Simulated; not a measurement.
Problem. Coulomb parameter of the 5d shell of the platinum ion Pt+ in the model configuration [Xe] 4f14 5d8 6s1, as a second difference U = [E(n + 0.5) + E(n - 0.5) - 2 E(n)] / (0.5)^2 with all orbitals relaxed. "Bare": the charge of the atom changes with n. "Screened": the 6s shell takes up the change at fixed total charge, which measures U(5d,5d) + U(6s,6s) - 2 U(5d,6s). All-electron calculation, Dirac Kohn-Sham, PBE, spin-unpolarised, spherical densities, point nucleus; open shells are shared between the two j in proportion to 2j + 1. Program: a radial shooting solver on a logarithmic mesh with Libxc functionals. Estimate both.

Solution. U(bare) = 11.195 eV, U(screened by 6s) = 1.159 eV.

Time and hardware: 5 timed runs behind this needed 0.14 to 0.15 s of wall time each (median 0.14 s), on one thread (processor not recorded).
